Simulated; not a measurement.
Po LXXXII, configuration [He] 2s1.

Calculated with a radial shooting solver on a logarithmic mesh with Libxc functionals: scalar-relativistic Kohn-Sham, LB94 model potential, spin-polarised, spherical densities, finite nucleus; open shells are filled with parallel spins first (spin-orbit coupling, left out, can overturn this in heavy ions); Fermi nuclear charge, rms radius 5.5628 fm.

Energy parts (hartree):
part                   energy
kinetic            11017.6686
electron-nucleus  -19905.6774
Hartree              171.8484
(The LB94 potential has no energy functional, so no total or exchange-correlation energy is given.)

Orbitals (lengths in bohr, moments of r in powers of bohr; r(max) is where P^2 peaks):
orbital	occ.	eigenvalue (hartree)	r(max)
1s up	1	-3849.986	0.009459
1s down	1	-3849.381	0.009463
2s down	0	-972.4578	0.05366
2s up	1	-971.8663	0.05376
2p down	0	-890.1422	0.04420
2p up	0	-888.6559	0.04434
3s up	0	-418.1860	0.1403
3s down	0	-418.0079	0.1403

The highest occupied level is 2s up at -26446 eV. The configuration is held as typed, so some empty levels lie below it. The spin density at the nucleus is 234543 e/bohr^3 (1s 2029, 2s 232514). The electron density at the nucleus is 3.183e+06 e/bohr^3 (large components only). The density falls to 0.001 e/bohr^3 at r = 0.24 bohr. Summed over all electrons, <r^2> = 0.005313 bohr^2, which gives a Langevin (diamagnetic) susceptibility term of -0.00421 x 10^-6 cm^3/mol. For comparison, the ionisation energy in NIST's Atomic Spectra Database is 26390.4 eV (theoretical). In exact Kohn-Sham theory the highest level is minus the ionisation energy; the functional's error, spin-orbit coupling or QED terms that a run lacks, the filling of open shells and the uncertainty of a tabulated value can all part the two. Spin moment in Bohr magnetons: 1.

Cost: the calculation behind this took 0.04 s of wall time on one thread (processor not recorded).
